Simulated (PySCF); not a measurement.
## Po²⁺ (polonium, charge +2) across methods

[Xe] 4f14 5d10 6s2 6p2, high-spin 3P determinant. Computed with PySCF 2.14 in aug-cc-pwCVTZ-DK3 with one added diffuse shell each of s, d, f type (12s10p9d6f1g, 138 functions), with scalar relativity by spin-free X2C-1e.

```csv
method,E (hartree),mean ε 6s α (eV),mean ε 6s β (eV),mean ε 6p α (eV),Σ⟨r²⟩ (bohr²),⟨S²⟩
PBE0,-22194.45,-36.189,-34.070,-23.078,52.26,2.002
PBE,-22194.80,-34.405,-33.031,-21.847,52.31,2.001
LDA,-22181.42,-34.700,-33.536,-21.982,52.23,2.001
r2SCAN,-22194.66,-35.034,-33.098,-22.259,52.20,2.003
```

Q: Estimate the same row for UHF.

A: E (hartree) = -22188.35800; mean ε 6s α (eV) = -40.472; mean ε 6s β (eV) = -35.900; mean ε 6p α (eV) = -25.997; Σ⟨r²⟩ (bohr²) = 52.67; ⟨S²⟩ = 2.007.

Spin-orbit coupling is strong in this species (close to jj coupling), so the high-spin LS determinant is a model state, not a physical level.
